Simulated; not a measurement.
Program: an electronic-structure code.

Input:

```yaml
crystal:
  periodic: [false, false, false]
  atoms:
    - { symbol: Ga, position_ang: [-0.174597, -0.067468, -1.265799] }
    - { symbol: H, position_ang: [-0.327922, 0.977803, -2.404899] }
    - { symbol: O, position_ang: [-0.958335, -1.683702, -1.125112] }
    - { symbol: O, position_ang: [-1.082099, 0.478318, 0.443244] }
    - { symbol: H, position_ang: [1.467314, 0.284621, 1.052145] }
    - { symbol: F, position_ang: [1.500461, -0.097879, -0.543092] }
    - { symbol: H, position_ang: [1.392498, 1.489983, 2.027525] }
    - { symbol: O, position_ang: [1.013347, 0.618827, 1.864934] }
    - { symbol: H, position_ang: [-0.900327, -2.276367, -1.878103] }
    - { symbol: H, position_ang: [-1.572045, -0.325864, 0.67881] }
    - { symbol: H, position_ang: [-0.358193, 0.601728, 1.150248] }
basis:
  gaussian: { orbitals: def2-SVP }
hamiltonian:
  xc: pbe0
  dispersion: d4
neb:
  order_check: false
  images: 3
  f_tol: 0.05
  max_iterations: 8
  climbing: false
  final_atoms:
    - { symbol: Ga, position_ang: [-0.24253839, -0.87173293, 0.1204041] }
    - { symbol: H, position_ang: [0.23599352, 1.89767811, -1.93923877] }
    - { symbol: O, position_ang: [-0.47285819, -0.35600461, -1.57124346] }
    - { symbol: O, position_ang: [-1.54108543, -0.64533987, 1.33483835] }
    - { symbol: H, position_ang: [1.58984909, -0.17149597, 1.62737813] }
    - { symbol: F, position_ang: [0.95656658, -2.14009018, 0.43404992] }
    - { symbol: H, position_ang: [0.52041936, 2.59910339, -2.04720875] }
    - { symbol: O, position_ang: [0.91940978, 0.42335506, 1.25619022] }
    - { symbol: H, position_ang: [0.1846848, -0.72500212, -2.17017667] }
    - { symbol: H, position_ang: [-2.43518276, -0.61171442, 0.98351991] }
    - { symbol: H, position_ang: [6.28484364, 6.60124353, 7.97138803] }
  initial_path: idpp
```

Run as:

```bash
$ dft run input.yaml --threads 2 --pin off --max-ram 3072MiB --backend cpu --events-out ev --progress --plain --runs-dir out
```

What happens when this is run, and what is wrong with the input?

One atom of the last end point was typed 6 Å (or 6 cell lengths) along each axis away from where it belongs. The program accepted the input, but its numbers aren't properties of this system. The run was cut off at its time limit.

```
NEB end point (image 0): max|allowed force component| = 1.869e-2 eV/Å (the criterion of neb.relax_end_points is 1.000e-2)
WARN: NEB end point (image 4): max|allowed force component| = 1.434e0 eV/Å (the criterion of neb.relax_end_points is 1.000e-2). That is over neb.f_tol: it is no minimum, so the barrier can be far off. Relax it first
NEB iter   1: max|band force component| = 4.564e0 eV/Å  barrier→ = 16.4451 eV  barrier← = 7.4008 eV  Δτ_max = 0.2000 Å  (672 SCF iters)
NEB iter   2: max|band force component| = 5.634e0 eV/Å  barrier→ = 15.2415 eV  barrier← = 6.1972 eV  Δτ_max = 0.2000 Å  (164 SCF iters)
NEB iter   3: max|band force component| = 5.580e0 eV/Å  barrier→ = 13.6360 eV  barrier← = 4.5917 eV  Δτ_max = 0.2000 Å  (172 SCF iters)
NEB iter   4: max|band force component| = 5.417e0 eV/Å  barrier→ = 11.5568 eV  barrier← = 2.5125 eV  Δτ_max = 0.2000 Å  (152 SCF iters)
NEB iter   5: max|band force component| = 6.653e0 eV/Å  barrier→ = 9.9062 eV  barrier← = 0.8620 eV  Δτ_max = 0.1021 Å  (142 SCF iters)
Error: SIGTERM received: run cancelled behind 277 evaluations of the mean field
```

Run time: the PBE0-D4/def2-SVP path search behind this (11 atoms in its input) was stopped at its time limit after 90 s of wall time on 2 threads of Arm Neoverse V1, with a peak memory of 0.29 GiB. The host was shared with other jobs. The program was a development build.
